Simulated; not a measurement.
The first iterations of a band of CHClFSi (5 atoms, charge -1, multiplicity 1).

Theory: RKS PBE0/def2-SVP.

```json
{
  "movable images": "5",
  "climbing image": "yes",
  "spring": "5.0 eV/Å²",
  "optimiser": "quadratic models (default)",
  "start path": "through a guess of the saddle point",
  "force threshold": "0.03 eV/Å",
  "iteration limit": "60",
  "end points": "relaxed"
}
```

Initial state:

```xyz
5
Properties=species:S:1:pos:R:3
C -0.595 -0.113 1.271
Si 0.073 0.032 -0.271
F 1.520 -0.051 -1.099
Cl -1.161 0.482 -1.948
H 0.164 -0.350 2.047
```

Final state:

```xyz
5
Properties=species:S:1:pos:R:3
C 0.284 -0.266 1.409
Si 0.183 0.013 -0.252
F 1.503 -0.025 -1.246
Cl -1.264 0.476 -1.818
H -0.706 -0.198 1.908
```

| iteration | highest image above the first end (eV) | largest band force component (eV/Å) |
| --- | --- | --- |
| 1 | 1.472 | 9.329 |
| 2 | 0.636 | 1.520 |
| 3 | 0.433 | 0.993 |

Task: Does the band converge within its limit, and where does its top end?

Result: The forces met the threshold. It ended after 11 iterations with the highest image 0.258 eV above the first end. A vibrational analysis at the climbing image gives one clearly imaginary mode, 435i cm⁻¹: a first-order saddle point. Limits of this set-up: an anion without diffuse functions, the dipole of an ion depends on the origin.

The run took 2.1 min on 1 thread of Arm Neoverse V2 (shared host), peak memory 0.12 GiB.
